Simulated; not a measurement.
Reactions of `BC(Cl)BO`.

Program: an electronic-structure code. Geometries: PBE0-D4/def2-TZVP. ΔE: electronic, gas phase. CCSD(T)/CBS adds triple-zeta CCSD(T) − MP2 to the extrapolated MP2 energy (def2 sets, frozen cores). This one scheme is used for every species. DFT in def2-TZVPP. One conformer a species, not always the lowest. Close contacts that the SMILES don't draw, and that count in the energies: Cl···B 2.13 Å in `BC(Cl)CC`.

```
                                               reaction  r2SCAN-D4 (eV)  ωB97M-V (eV)  PBE0-D4 (eV)  HF/CBS(def2) (eV)
            `BC(Cl)BO` + `CCCCl` → `BC(Cl)CC` + `OBCCl`           -0.01          0.03          0.00               0.21
`BC(Cl)BO` + `CCNC(C)(C)C` → `BN(CC)C(C)(C)C` + `OBCCl`           -1.38         -1.40         -1.38              -1.24
                  `BC(Cl)BO` + `OBF` → `BOBF` + `OBCCl`           -0.97         -1.00         -0.95              -1.25
                `BC(Cl)BO` + ethanol → `CCOBO` + `BCCl`           -1.12         -1.13         -1.08              -1.39
                    `BC(Cl)BO` + `BC` → `CBBO` + `BCCl`            0.65          0.67          0.61               0.55
    `BC(Cl)BO` + `C1N[SiH2]1` → `BN1C[SiH2]1` + `OBCCl`           -1.32         -1.32         -1.32              -1.42
                     `BC(Cl)BO` + HCl → `OBCl` + `BCCl`           -0.68         -0.67         -0.66              -0.88
                `BC(Cl)BO` + `N#CO` → `N#COBO` + `BCCl`           -0.95         -0.96         -0.91              -1.29
              `BC(Cl)BO` + SiH₄ → `BC([SiH3])Cl` + `BO`            0.34          0.30          0.32               0.28
                        `BC(Cl)BO` + H₂ → `BCCl` + `BO`            0.24          0.16          0.19              -0.23
```

Question: Give the CCSD(T)/CBS values in the same order. (Estimate.)

Answer: the program gave: 0.03, -1.43, -1.01, -1.12, 0.65, -1.32, -0.66, -0.97, 0.28, 0.16 eV.

Largest T1 diagnostic: 0.015, for `N#COBO`.

Wall times of runs on species here (2 to 24 atoms): PBE0-D4/def2-TZVPP single point (23 runs), 0.05 to 7.5 s each on 2 to 4 threads, plus one NVIDIA H100 GPU for 2 of the runs; PBE0-D4/def2-TZVP vibrational analysis (18 runs), 0.15 s to 4.4 min each on 2 threads. They ran on various AMD EPYC, Arm Neoverse and Intel Xeon processors (where recorded). Some hosts and some GPUs were shared with other jobs. The program was a development build.
